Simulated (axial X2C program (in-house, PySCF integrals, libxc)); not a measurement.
How the levels of LrSH⁺ (d0 s1 p(π)0 orbitals) move with the bond length

Computed with an axial X2C code built on PySCF integrals: two-component X2C with atomic mean-field Coulomb and Gaunt terms, basis Lr dyall-v3z, S dyall-v3z, H dyall-v3z (cores contracted in-house). Orbitals come from Hartree–Fock averaged over the configuration Lr d0 s1 p(π)0; CI then distributes these electrons over the d, s, p(π) shells of Lr.

At Lr–S–H held linear, bonds 2.391 and 1.340 Å (the second held):

```
  Ω  energy (cm⁻¹)    g∥  configuration
1/2              0  1.99        100% s1
3/2          19613  2.06        100% d1
1/2          19870  0.90        100% d1
5/2          22258  6.00        100% d1
1/2          25660  1.09        100% d1
```

g∥ is the magnitude of 2⟨Lz + ge Sz⟩ for the +Ω component. The lowest 14 levels at most are listed.

At Lr–S–H held linear, bonds 2.821 and 1.340 Å (the second held):

```
  Ω  energy (cm⁻¹)    g∥  configuration
1/2              0  1.99        100% s1
3/2          19856  2.11        100% d1
1/2          20381  0.74        100% d1
5/2          22823  6.00        100% d1
3/2          25359  3.90        100% d1
```

The lowest level lies 7603 cm⁻¹ above the lowest at the first distance.

(1) How does the gap from the lowest to the fifth level change between the two distances?

There is no dynamic correlation: spin–orbit spacings and, for f shells, spacings inside one term are the most reliable numbers, splittings between terms come out too wide, and energies between configurations are not reliable, so the lowest level need not be the ground state of the molecule. For d shells the ligand-field splittings (σ, π, δ) and their order can be off by a thousand cm⁻¹ or more. At most 6 roots were kept for each Ω > 0 (twice that for Ω = 0) within 3.2 eV of the lowest, so higher up levels can be missing between those listed; levels with Ω > 0 are doubly degenerate and listed once, Ω = 0 levels singly. Some active spinors are only partly of the character that their shell is named for, so the shell names and counts are nominal. States that fill the shells left empty in the average are placed too high. The molecule was held linear; bending was not examined. Hydrosulfides and their kin are strongly bent in nature, so this linear model does not describe the real molecule.

Answers

(1) From 25660 to 25359 cm⁻¹, a factor of 0.99.

Run times: of two timed runs behind this (inputs of 3 atoms), the shorter took 4.1 s of wall time and the longer 4.7 s, on one thread of Arm Neoverse N1. The hosts were shared, so the times are rough.
